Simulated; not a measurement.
Values are calculated unless marked as measured or tabulated.
Ca9+, configuration [Ne] 3s1.

Code: a radial shooting solver on a logarithmic mesh with Libxc functionals. Model: scalar-relativistic Kohn-Sham, RPBE, spin-polarised, spherical densities, finite nucleus; open shells are filled with parallel spins first; Fermi nuclear charge, rms radius 3.4776 fm.

Energy parts (eV):
| part | energy |
|---|---|
| total | -17725.888 |
| kinetic | 17857.691 |
| electron-nucleus | -39808.481 |
| Hartree | 5066.974 |
| exchange-correlation | -842.072 |

Orbitals (lengths in bohr, moments of r in powers of bohr; <r^-3> diverges for s and p1/2; r(90%) holds 90 % of the orbital's charge):
orbital  occ.  eigenvalue (eV)  r(90%)  <r^-3>      <r>
1s up       1        -4156.587   0.137       -  0.07678
1s down     1        -4156.094   0.137       -  0.07678
2s up       1        -607.1536   0.559       -   0.3600
2s down     1        -606.3925   0.559       -   0.3598
2p up       3        -528.9347   0.530   192.1   0.3225
2p down     3        -528.2303   0.530   192.3   0.3222
3s up       1        -202.1991    1.42       -   0.9767
3s down     0        -197.9483    1.41       -   0.9676

The highest occupied level is 3s up at -202.20 eV. The density falls to 0.001 e/bohr^3 at r = 1.93 bohr.

Timing: the run behind this took 0.14 s of wall time on one thread of Arm Neoverse N1. The host was shared with other jobs, which can slow a run.
